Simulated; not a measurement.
Results of a calculation; reference values are marked as such.
All-electron atom: Db in [Rn] 5f12 6d4 7s1 7p2 (not the ground configuration).

Level of theory: scalar-relativistic Kohn-Sham, r2SCAN, spin-polarised, spherical densities, finite nucleus; open shells are filled with parallel spins first (spin-orbit coupling, left out, can overturn this in heavy ions); meta-GGA in the generalised Kohn-Sham scheme; Fermi nuclear charge, rms radius 5.96 fm (estimated from 0.836 A^(1/3) + 0.57 fm) (a radial shooting solver on a logarithmic mesh with Libxc functionals).

Energy parts (Ry):
total: -78902.2160
kinetic: 99321.4966
electron-nucleus: -205591.7454
Hartree: 28572.7132
exchange-correlation: -1204.6804

Orbitals (lengths in bohr, moments of r in powers of bohr; r(90%) holds 90 % of the orbital's charge):
orbital  occ.  eigenvalue (Ry)      <r>      <r^2>  r(90%)
1s up       1        -11893.05  0.01105  0.0001756  0.0208
1s down     1        -11893.05  0.01105  0.0001756  0.0208
2s up       1        -2351.402  0.04634   0.002574  0.0730
2s down     1        -2351.389  0.04634   0.002574  0.0730
2p up       3        -1842.947  0.04520   0.002515  0.0743
2p down     3        -1842.935  0.04520   0.002515  0.0743
3s up       1        -620.4898   0.1202    0.01659   0.177
3s down     1        -620.4451   0.1202    0.01659   0.177
3p up       3        -483.0038   0.1278    0.01900   0.192
3p down     3        -482.9543   0.1278    0.01900   0.192
3d up       5        -387.4395   0.1173    0.01608   0.181
3d down     5        -387.3957   0.1173    0.01608   0.181
4s up       1        -171.8828   0.2571    0.07458   0.367
4s down     1        -171.8546   0.2571    0.07460   0.367
4p up       3        -127.1406   0.2831    0.09101   0.408
4p down     3        -127.1234   0.2831    0.09101   0.408
4d up       5        -90.54613   0.2925    0.09829   0.431
4d down     5        -90.52236   0.2925    0.09827   0.431
4f up       7        -54.83501   0.2806    0.09106   0.428
4f down     7        -54.79073   0.2805    0.09103   0.428
5s up       1        -42.37820   0.5169     0.2985   0.727
5s down     1        -42.24473   0.5165     0.2980   0.726
5p up       3        -27.88641   0.5891     0.3891   0.834
5p down     3        -27.72260   0.5887     0.3886   0.834
5d up       5        -14.94879   0.6710     0.5102   0.969
5d down     5        -14.77125   0.6706     0.5097   0.969
5f up       7         -2.97361   0.8636     0.8805    1.33
5f down     5         -2.78025   0.8591     0.8692    1.32
6s up       1         -7.28718    1.095      1.339    1.55
6s down     1         -7.10273    1.091      1.326    1.54
6p up       3         -3.62630    1.368      2.102    1.96
6p down     3         -3.38680    1.348      2.036    1.93
6d up       4         -0.73532    2.068      4.978    3.15
6d down     0         -0.38476    2.059      5.001    3.18
7s up       1         -0.83817    2.773      8.658    4.02
7p up       2         -0.25770    4.030      18.50    5.97

The highest occupied level is 7p up at -3.506 eV. The configuration is held as typed, so some empty levels lie below it. Spin moment in Bohr magnetons: 9. The electron density at the nucleus is 2.136e+07 e/bohr^3 (large components only). The density falls to 0.001 e/bohr^3 at r = 5.24 bohr.

Timing: the calculation behind this needed 0.3 s of wall time on one thread of Arm Neoverse V2. The host was shared with other jobs.
